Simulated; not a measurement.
Values are calculated unless marked as measured or tabulated.
Task: The mean radii <r> (bohr) of the occupied orbitals of an atom or ion are listed with their occupations. Level of theory: scalar-relativistic Kohn-Sham, PBEsol, spin-polarised, spherical densities, finite nucleus; Fermi nuclear charge, rms radius of each element as measured or else 0.836 A^(1/3) + 0.57 fm (a radial shooting solver on a logarithmic mesh with Libxc functionals).

| orbital | occ. | <r> |
|---|---|---|
| 1s up | 1 | 0.008804 |
| 1s down | 1 | 0.008804 |
| 2s up | 1 | 0.03708 |
| 2s down | 1 | 0.03708 |
| 2p up | 3 | 0.03876 |
| 2p down | 3 | 0.03876 |
| 3s up | 1 | 0.09763 |
| 3s down | 1 | 0.09763 |
| 3p up | 3 | 0.1092 |
| 3p down | 3 | 0.1092 |
| 3d up | 5 | 0.1015 |
| 3d down | 5 | 0.1015 |
| 4s up | 1 | 0.2082 |
| 4s down | 1 | 0.2082 |
| 4p up | 3 | 0.2386 |
| 4p down | 3 | 0.2386 |
| 4d up | 5 | 0.2469 |
| 4d down | 5 | 0.2469 |
| 4f up | 7 | 0.2330 |
| 4f down | 7 | 0.2330 |
| 5s up | 1 | 0.4068 |
| 5s down | 1 | 0.4068 |
| 5p up | 3 | 0.4780 |
| 5p down | 3 | 0.4780 |
| 5d up | 5 | 0.5352 |
| 5d down | 5 | 0.5351 |
| 6s up | 1 | 0.8018 |
| 6s down | 1 | 0.8012 |
| 5f up | 7 | 0.6108 |
| 5f down | 7 | 0.6104 |
| 6p up | 3 | 0.9962 |
| 6p down | 3 | 0.9956 |
| 6d up | 5 | 1.279 |
| 6d down | 4 | 1.281 |
| 7s up | 1 | 1.745 |
| 7s down | 1 | 1.752 |
| 7p up | 3 | 2.470 |
| 7p down | 3 | 2.481 |
| 6f up | 1 | 16.45 |

Name the element and its charge. Open shells, if any, are filled with parallel spins first.

Result: Z = 118, oganesson, charge 0: Og in [Rn] 5f14 6d9 7s2 7p6 6f1. The 1s radius gives Z: for a bare nucleus <r> = (2 gamma + 1)/(2Z) with gamma = sqrt(1 - (Z/c)^2), 0.008546 bohr for Z = 118, and screening makes it slightly larger (0.008804 here). The occupations add up to 118, and the charge is Z minus that.

Time and hardware: the calculation behind this took 0.71 s on one thread (processor not recorded).
